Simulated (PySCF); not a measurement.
Isomers C9H8F2:

A. `FCC1=C/C=C\C=C/C(F)=C\1`
B. SMILES CC1=C[C@@H]2C(F)=C(F)[C@@H]3[C@H]1[C@@H]32
C. `Fc1c(C=C)cc(CF)cc1`

Spectrum 1. ¹H NMR (500 MHz, computed): δ 5.88 (m, 1H), 2.96 (m, 1H), 2.55 (m, 1H), 2.55 (m, 1H), 2.50 (m, 1H), 1.99 (s, 3H). ¹³C{¹H} NMR (computed): δ 155.9 (C), 140.4 (C), 139.2 (C), 137.0 (CH), 50.9 (CH), 44.6 (CH), 42.3 (CH), 31.6 (CH), 18.9 (CH3).

Spectrum 2. ¹H NMR (500 MHz, computed): δ 6.47 (m, 1H), 6.42 (m, 1H), 6.30 (m, 1H), 6.17 (m, 1H), 5.97 (m, 1H), 5.54 (m, 1H), 5.05 (m, 2H). ¹³C{¹H} NMR (computed): δ 170.2 (C), 148.1 (CH), 145.8 (C), 143.6 (CH), 139.1 (CH), 133.4 (CH), 132.3 (CH), 113.6 (CH), 87.6 (CH2).

Spectrum 3. ¹H NMR (500 MHz, computed): δ 7.75 (m, 1H), 7.63 (m, 1H), 7.46 (m, 1H), 7.37 (m, 1H), 6.17 (m, 1H), 5.95 (m, 2H), 5.74 (m, 1H). ¹³C{¹H} NMR (computed): δ 168.9 (C), 139.5 (C), 135.6 (CH), 130.0 (C), 129.8 (CH), 123.0 (CH), 122.2 (CH), 119.6 (CH2), 86.4 (CH2).

PySCF calculation with shieldings: GIAO PBE0/pcSseg-1 and structure optimised with GFN2-xTB; fast rotation and ring inversion assumed for equivalent nuclei, non-relativistic, single conformer, in vacuum.

References, each an isolated molecule treated in the same way: ¹H, ¹³C vs TMS. Splittings of carbon signals by F and P are missing where no couplings were computed. Where no couplings were computed, multiplicities follow the n + 1 count of equivalent neighbours, and m marks all less simple cases (inequivalent or close neighbours, rings, F or P nearby). Shifts are as computed. Against solution values, carbons near 30 ppm lie about +3 ppm off and those near 130 ppm about +5 ppm. Of 1211 compounds with measured shifts, 218 miss one by over three times the rms of a fit or turn the order of signals round; such compounds aren't used in these exercises.

**Question.** Match each spectrum to its structure.

**Answer.** 1–B, 2–A, 3–C.

- Spectrum 1 (B): 9 ¹³C signals; δC 155.9 is a fully substituted alkene carbon; δC 140.4 is a fully substituted alkene carbon.
- Spectrum 2 (A): 9 ¹³C signals; δC 148.1 is an alkene CH; δC 145.8 is a fully substituted alkene carbon.
- Spectrum 3 (C): 9 ¹³C signals; δC 168.9 is an aromatic carbon bearing fluorine; δC 135.6 is an alkene CH.

Timing: 3 timed runs behind this (PBE0/pcSseg-1 NMR shielding; inputs of 19 atoms) needed 46 to 65 s of wall time each, on one thread of AMD EPYC 7R43 (where recorded). Some hosts were shared, so the times are rough.
